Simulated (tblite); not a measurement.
Species: C4H10Cl2OSi2.
Z-matrix (Å and degrees, GFN2-xTB geometry), rows numbered from 1:
```
C 
C   1  1.3195
O   2  1.3566  1  122.12
Si  3  1.6288  2  131.12  1   162.25
Cl  4  2.0244  3  109.80  2    47.55
C   4  1.8930  3  112.61  2   -75.33
Si  6  1.9072  4  114.58  3    55.54
C   4  1.9095  3  100.90  2   163.33
Cl  8  1.7816  4  109.95  3   164.84
H   1  1.0753  2  121.32  3    -1.16
H   1  1.0731  2  120.80  3   178.71
H   2  1.0830  1  122.78  3  -178.85
H   6  1.0900  4  109.03  3   -66.15
H   6  1.0892  4  109.42  3   178.37
H   7  1.4652  6  109.26  4   -61.59
H   7  1.4644  6  108.04  4   178.85
H   7  1.4633  6  109.97  4    58.75
H   8  1.0867  4  112.19  3    46.35
H   8  1.0880  4  112.80  3   -76.53
```

All values are computed: GFN2-xTB (tblite) harmonic vibrations without scaling, gas phase. The method is semi-empirical: single wavenumbers can be off by several per cent or more. Modes of hydrogen on silicon can be 10 to 20 % off. One conformer, not necessarily the lowest.

Harmonic wavenumbers (cm⁻¹): 29.0, 38.0, 48.4, 56.7, 72.6, 88.7, 123.4, 138.4, 146.1, 180.0, 213.3, 233.0, 302.1, 418.4, 466.5, 496.0, 527.1, 659.8, 674.8, 682.3, 697.4, 735.8, 756.5, 777.0, 782.3, 787.5, 791.8, 832.9, 843.4, 1002.9, 1010.5, 1017.8, 1089.2, 1140.9, 1175.9, 1193.7, 1306.3, 1369.4, 1427.5, 1440.0, 1698.2, 2254.2, 2261.5, 2271.6, 2982.5, 2993.5, 2998.2, 3008.5, 3034.0, 3128.5, 3169.2.

A = 946.0, B = 552.0, C = 478.5 MHz; mass 199.965 u (most abundant isotopes); point group C1, symmetry number 1.

Task: What is the zero-point energy?

Result: Half the sum of the wavenumbers: 27787 cm⁻¹ = 79.45 kcal/mol.

Task: Give the ideal-gas entropy at 500 K and 1 bar in the rigid-rotor, harmonic-oscillator model (classical rotation).

Result: Translation 44.38, rotation 33.07, vibration 77.00: S = 154.5 cal/(mol K).

Task: And Cp and H(500 K) − H(0)?

Result: Cp = 66.41 cal/(mol K), of which vibrations give 58.46 (their classical limit is 51 R = 101.3); H(500 K) − H(0) = 21.31 kcal/mol without the zero-point energy, 17.34 from vibrations.

Task: How do the functions run with temperature in this model?

Result: 
| T (K) | S (cal/(mol K)) | Cp (cal/(mol K)) | H − H(0) (kcal/mol) | G − H(0) (kcal/mol) | ln q(vib) |
| --- | --- | --- | --- | --- | --- |
| 100 | 84.8 | 27.5 | 1.89 | -6.59 | 4.62 |
| 200 | 107.2 | 38.4 | 5.18 | -16.25 | 9.58 |
| 300 | 124.9 | 49.5 | 9.59 | -27.88 | 13.83 |
| 800 | 189.2 | 81.1 | 43.66 | -107.70 | 30.89 |
| 1000 | 208.0 | 87.4 | 60.54 | -147.46 | 36.46 |

q(vib) and H(0) count from the zero-point level.

Task: What must be added to the electronic energy to get the Gibbs energy at 500 K and 1 bar?

Result: ZPE + [H(500 K) − H(0)] − T·S = 79.45 + 21.31 − 77.23 = 23.53 kcal/mol.

Task: Which modes carry the vibrational entropy at 500 K?

Result: 29.0 cm⁻¹: 6.92; 38.0 cm⁻¹: 6.39; 48.4 cm⁻¹: 5.91; 56.7 cm⁻¹: 5.59; 72.6 cm⁻¹: 5.10; 88.7 cm⁻¹: 4.71 cal/(mol K); the other 45 give 42.38 together.

Task: Blend soft modes into free rotors: weight 1/[1 + (100 cm⁻¹/ν̃)⁴] for the oscillator and the rest for a rotor with moment μB/(μ + B), μ = h/(8π²ν), B = 10⁻⁴⁴ kg m². What vibrational entropy results?

Result: 66.95 cal/(mol K) in place of 77.00, which changes −T·S at 500 K by +5.03 kcal/mol.

Hindered rotation and anharmonicity are outside this model. Other conformers, if any are populated, would add a mixing term that is left out. The structure is chiral; the term R ln 2 for an equal mix with its mirror image is left out.

The GFN2-xTB harmonic vibrations run behind this (19 atoms in its input) took 1.3 s of wall time on one thread of Arm Neoverse V1. The host was shared, so the time is rough.
